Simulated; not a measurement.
Final energies of [AuCl]+ in kcal/mol relative to the state "doublet", each level at its own relaxed geometry (unnamed code in def2-TZVP with def2 ECPs; correlated levels with the program's default frozen cores; the program runs unrestricted). These are local relaxations, not a global search.

The multiplicity alone is fixed; the levels may sit in different spatial states of the open shells.

CCSD(T) started from a stationary point reached with PBE0/def2-TZVP with def2 ECPs, and so inherits that basin.

The structure taken as zero, at frozen-core CCSD(T)/def2-TZVP with def2 ECPs:

```xyz
2

Au    -0.6667    -0.6048    -0.6606
Cl     0.6667     0.6048     0.6606
```
Charge +1, spin multiplicity 2.

```json
[
 {"state": "quartet", "ends at CCSD(T) as": "bonds of the start (C∞v)", "PBE": "60.4", "r2SCAN": "59.5", "B3LYP (VWN5)": "59.8", "PBE0": "62.0", "CCSD(T)": "…"},
 {"state": "doublet", "ends at CCSD(T) as": "bonds of the start (C∞v)", "PBE": "0.0", "r2SCAN": "0.0", "B3LYP (VWN5)": "0.0", "PBE0": "0.0", "CCSD(T)": "0.0"}
]
```

Q: Estimate the withheld CCSD(T) energies.

A: 
- quartet, CCSD(T): 61.1

Frozen orbitals beyond the core potentials: 5. Spin–orbit coupling is left out, which matters for heavy atoms.
